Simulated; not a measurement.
Results of a calculation; reference values are marked as such.
Ionisation ladder of arsenic, from As22+ to As27+. Each ion is in the ground configuration listed by NIST, and IE = E(next ion) - E(this ion). Level of theory: non-relativistic Kohn-Sham, TPSS, spin-polarised, spherical densities, point nucleus; open shells are filled with parallel spins first; meta-GGA in the generalised Kohn-Sham scheme (a radial shooting solver on a logarithmic mesh with Libxc functionals).

As22+: configuration [Ne] 3s1; E (hartree) -1939.36366; IE, Delta-SCF (eV) 946.13; -e(HOMO) (eV) 927.30; HOMO 3s up; <r> HOMO (bohr) 0.500; IE, NIST (eV) 956.79; kind semi-emp.; error (eV) -10.7
As23+: configuration [Ne]; E (hartree) -1904.59400; IE, Delta-SCF (eV) 2355.7; -e(HOMO) (eV) 2293.5; HOMO 2p; <r> HOMO (bohr) 0.175; IE, NIST (eV) 2357; kind semi-emp.; error (eV) -1.2
As24+: configuration [He] 2s2 2p5; E (hartree) -1818.02328; IE, Delta-SCF (eV) 2480.3; -e(HOMO) (eV) 2418.1; HOMO 2p down; <r> HOMO (bohr) 0.173; IE, NIST (eV) 2486; kind semi-emp.; error (eV) -5.7
As25+: configuration [He] 2s2 2p4; E (hartree) -1726.87268; IE, Delta-SCF (eV) 2603.0; -e(HOMO) (eV) 2542.4; HOMO 2p down; <r> HOMO (bohr) 0.170; IE, NIST (eV) 2626; kind semi-emp.; error (eV) -23.0
As26+: configuration [He] 2s2 2p3; E (hartree) -1631.21381; IE, Delta-SCF (eV) 2776.7; -e(HOMO) (eV) 2710.1; HOMO 2p up; <r> HOMO (bohr) 0.167; IE, NIST (eV) 2766; kind semi-emp.; error (eV) +10.7
As27+: configuration [He] 2s2 2p2; E (hartree) -1529.17111; IE, Delta-SCF (eV) 2909.9; -e(HOMO) (eV) 2843.4; HOMO 2p up; <r> HOMO (bohr) 0.165; IE, NIST (eV) 2938; kind semi-emp.; error (eV) -28.1

Reference values: NIST Atomic Spectra Database (exp. = measured, semi-emp. = semi-empirical, theory = theoretical value adopted there). The ionisation energy per charge of the ion left behind rises most, in proportion, at As23+ ([Ne]), from 41.136 to 98.155 eV. Against the entries that are not theoretical the mean signed error is -0.5 % and the largest -1.1 %. Relativity is left out here; it binds the outer s electron of As22+ more strongly by about 8.2 eV or 0.86 % (one-electron estimate). Open shells are spherical and high-spin; term and fine-structure splittings are not resolved.

Cost: 7 timed runs behind this took 0.06 to 0.08 s of wall time each (median 0.07 s), on one thread (processor not recorded).
